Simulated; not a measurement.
Relaxation of H4S2Si2 (intended: SMILES [SiH2]1[SiH2]SS1; all coordinates scaled by 0.85; pre-relaxed with PBE/def2-TZVP). Method: frozen-core MP2/def2-TZVP, restricted.

Input:
```yaml
crystal:
  periodic: [false, false, false]
  atoms:
    - { symbol: Si, position_ang: [1.195848, -0.099584, -0.012827] }
    - { symbol: Si, position_ang: [-1.115333, -0.437186, 0.071312] }
    - { symbol: S, position_ang: [-1.34152, 1.71453, -0.165073] }
    - { symbol: S, position_ang: [0.780494, 2.024483, -0.24252] }
    - { symbol: H, position_ang: [1.937886, -0.666337, -1.183124] }
    - { symbol: H, position_ang: [1.986107, -0.39668, 1.223559] }
    - { symbol: H, position_ang: [-1.745913, -1.20436, -1.049062] }
    - { symbol: H, position_ang: [-1.697668, -0.934865, 1.357634] }
basis:
  gaussian: { orbitals: def2-TZVP }
correlation:
  method: mp2
scf:
  omitted_lower_state_checks: [cluster_reference, increment]
magnetization:
  spin_polarized: false
relax:
  f_tol: 0.004
  max_steps: 150
  escape_saddle: false
```

Output:

```
[...]
these checks for a lower state are left out or cut short: cluster_reference, increment
integrals: 0.23 GiB planned
1198 factors; integrals over basis functions are off by at most 2.3e-4 eV
mean field: 0.72 GiB planned
mean field evaluation 1: about -37422.7533 eV, gradient 1.6e1 eV
mean field evaluation 2: about -37423.1833 eV, gradient 1.7e1 eV
mean field evaluation 4: about -37424.6968 eV, gradient 2.8e0 eV
mean field evaluation 8: about -37424.7349 eV, gradient 1.2e-1 eV
mean field -37424.73502273 eV, -1375.3336446887 hartree, gradient 4.0e-6 eV, S^2 0.000000; 0 other end points of the search recorded, 0 dependent functions left out
20 core orbitals not correlated
reference -37424.73502273 eV, -1375.3336446887 hartree; 12, 12 occupied and 140, 140 virtual orbitals, 1198 factors
densities: 0.64 GiB planned
second order -15.27730001 eV of doubles, -0.00000000 eV of singles
the calculation of the forces begins
mean field evaluation 16: about -37424.7350 eV, gradient 4.0e-6 eV
relax step   1: F+E_penalty+E_count = -37440.01232273 eV  Δ(F+E_penalty+E_count) = +0.000e0 eV  max|allowed force component| = 2.790e-1 eV/Å  Δτ_max = 0.0000 Å  (61 SCF iters, accepted)
these checks for a lower state are left out or cut short: starts, cluster_reference, orbital_swaps, neighbouring_geometries, increment
integrals: 0.23 GiB planned
1198 factors; integrals over basis functions are off by at most 2.2e-4 eV
mean field: 0.72 GiB planned
mean field -37424.75745612 eV, -1375.3344691007 hartree, gradient 1.5e-6 eV, S^2 0.000000; 0 other end points of the search recorded, 0 dependent functions left out
20 core orbitals not correlated
reference -37424.75745612 eV, -1375.3344691007 hartree; 12, 12 occupied and 140, 140 virtual orbitals, 1198 factors
densities: 0.64 GiB planned
second order -15.27077559 eV of doubles, -0.00000000 eV of singles
the calculation of the forces begins
relax step   2: F+E_penalty+E_count = -37440.02823171 eV  Δ(F+E_penalty+E_count) = -1.591e-2 eV  max|allowed force component| = 9.388e-2 eV/Å  Δτ_max = 0.0157 Å  (61 SCF iters, accepted)
these checks for a lower state are left out or cut short: starts, cluster_reference, orbital_swaps, neighbouring_geometries, increment
integrals: 0.23 GiB planned
1198 factors; integrals over basis functions are off by at most 2.2e-4 eV
mean field: 0.72 GiB planned
mean field evaluation 32: about -37424.7450 eV, gradient 2.1e0 eV
mean field -37424.76112879 eV, -1375.3346040689 hartree, gradient 1.5e-6 eV, S^2 0.000000; 0 other end points of the search recorded, 0 dependent functions left out
20 core orbitals not correlated
reference -37424.76112879 eV, -1375.3346040689 hartree; 12, 12 occupied and 140, 140 virtual orbitals, 1198 factors
densities: 0.64 GiB planned
second order -15.26802851 eV of doubles, -0.00000000 eV of singles
the calculation of the forces begins
relax step   3: F+E_penalty+E_count = -37440.02915730 eV  Δ(F+E_penalty+E_count) = -9.256e-4 eV  max|allowed force component| = 8.128e-3 eV/Å  Δτ_max = 0.0057 Å  (61 SCF iters, accepted)
these checks for a lower state are left out or cut short: starts, cluster_reference, orbital_swaps, neighbouring_geometries, increment
integrals: 0.23 GiB planned
1198 factors; integrals over basis functions are off by at most 2.2e-4 eV
mean field: 0.72 GiB planned
mean field -37424.76105647 eV, -1375.3346014111 hartree, gradient 1.5e-6 eV, S^2 0.000000; 0 other end points of the search recorded, 0 dependent functions left out
20 core orbitals not correlated
reference -37424.76105647 eV, -1375.3346014111 hartree; 12, 12 occupied and 140, 140 virtual orbitals, 1198 factors
densities: 0.64 GiB planned
second order -15.26814105 eV of doubles, -0.00000000 eV of singles
the calculation of the forces begins
relax step   4: F+E_penalty+E_count = -37440.02919752 eV  Δ(F+E_penalty+E_count) = -4.021e-5 eV  max|allowed force component| = 1.862e-3 eV/Å  Δτ_max = 0.0019 Å  (61 SCF iters, accepted)
these checks for a lower state are left out or cut short: cluster_reference, increment
integrals: 0.23 GiB planned
1198 factors; integrals over basis functions are off by at most 2.2e-4 eV
mean field: 0.72 GiB planned
mean field evaluation 64: about -37424.7611 eV, gradient 2.2e-5 eV
mean field -37424.76105647 eV, -1375.3346014111 hartree, gradient 1.5e-6 eV, S^2 0.000000; 1 other end points of the search recorded, 0 dependent functions left out
20 core orbitals not correlated
reference -37424.76105647 eV, -1375.3346014111 hartree; 12, 12 occupied and 140, 140 virtual orbitals, 1198 factors
densities: 0.64 GiB planned
second order -15.26814105 eV of doubles, -0.00000000 eV of singles
the calculation of the forces begins
Total energy: -37440.02919752 eV, -1375.8956952454 hartree
Atom 0 at     1.194840    -0.103787    -0.012343 Å, force     0.001862     0.000010    -0.000026 eV/Å
Atom 1 at    -1.113136    -0.440915     0.071693 Å, force    -0.001804    -0.000537     0.000084 eV/Å
Atom 2 at    -1.330485     1.700564    -0.163702 Å, force     0.000613     0.001436    -0.000129 eV/Å
Atom 3 at     0.774027     2.007945    -0.240566 Å, force    -0.000987     0.001224    -0.000161 eV/Å
Atom 4 at     1.926474    -0.656940    -1.172295 Å, force     0.000207    -0.000566    -0.000378 eV/Å
Atom 5 at     1.974208    -0.389846     1.211384 Å, force     0.000219    -0.000457     0.000499 eV/Å
Atom 6 at    -1.736895    -1.191960    -1.038986 Å, force    -0.000062    -0.000599    -0.000384 eV/Å
Atom 7 at    -1.689132    -0.925061     1.344714 Å, force    -0.000047    -0.000512     0.000496 eV/Å
Dipole moment:     0.072121    -0.480666     0.052395 e Å
Checks for a lower state left out: cluster_reference, increment
```

Vibrations at the relaxed geometry, end of the output:

```
Total energy: -37440.02919752 eV, -1375.8956952455 hartree
Atom 0 at     1.194840    -0.103787    -0.012343 Å, force     0.001874     0.000008    -0.000027 eV/Å
Atom 1 at    -1.113136    -0.440915     0.071693 Å, force    -0.001795    -0.000531     0.000084 eV/Å
Atom 2 at    -1.330485     1.700565    -0.163702 Å, force     0.000598     0.001449    -0.000130 eV/Å
Atom 3 at     0.774027     2.007945    -0.240566 Å, force    -0.000996     0.001207    -0.000159 eV/Å
Atom 4 at     1.926474    -0.656940    -1.172295 Å, force     0.000208    -0.000567    -0.000377 eV/Å
Atom 5 at     1.974208    -0.389846     1.211385 Å, force     0.000220    -0.000458     0.000499 eV/Å
Atom 6 at    -1.736895    -1.191960    -1.038987 Å, force    -0.000062    -0.000597    -0.000384 eV/Å
Atom 7 at    -1.689132    -0.925061     1.344714 Å, force    -0.000046    -0.000510     0.000495 eV/Å
Dipole moment:     0.072120    -0.480667     0.052395 e Å
Vibrations: -78.81 251.03 346.61 452.64 486.55 490.28 524.58 551.06 621.17 631.82 720.04 810.63 969.79 984.72 2278.03 2283.40 2285.77 2292.65 cm⁻¹, zero-point energy 1.052673 eV
Checks for a lower state left out: cluster_reference, increment
```

Outcome: the intended bonds are there; first-order saddle, 79i cm⁻¹. The symmetry of the start probably held the run here. Following the imaginary mode down leads 7.56 kJ/mol lower, to a minimum (same bonds; C2). Bonds are judged by distance (1.2 times the sum of covalent radii, 1.32 for bridging hydrogen, 1.5 where pieces are held stiffly; atoms across a flat four-ring of two O, N, S or halogen bridges, and doubly bridged s-block atoms, are not joined).
